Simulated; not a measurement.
Values are calculated unless marked as measured or tabulated.
Li, configuration [He] 2p1 (not the ground configuration).

Level of theory: Dirac Kohn-Sham, PBE, spin-unpolarised, spherical densities, point nucleus; open shells fill j = l - 1/2 first (a radial shooting solver on a logarithmic mesh with Libxc functionals).

Energy parts (eV):
| part | energy |
|---|---|
| total | -200.998 |
| kinetic | 199.738 |
| electron-nucleus | -458.958 |
| Hartree | 106.001 |
| exchange-correlation | -47.779 |

Orbitals (lengths in bohr, moments of r in powers of bohr):
| orbital | occ. | eigenvalue (eV) | <r^4> |
|---|---|---|---|
| 1s1/2 | 2 | -53.3595 | 0.5943 |
| 2p1/2 | 1 | -1.5636 | 1715 |
| 2p3/2 | 0 | -1.5635 | 1715 |

The highest occupied level is 2p1/2 at -1.564 eV. The density falls to 0.001 e/bohr^3 at r = 3.89 bohr.

Run time: the calculation behind this took 0.05 s on one thread (processor not recorded).
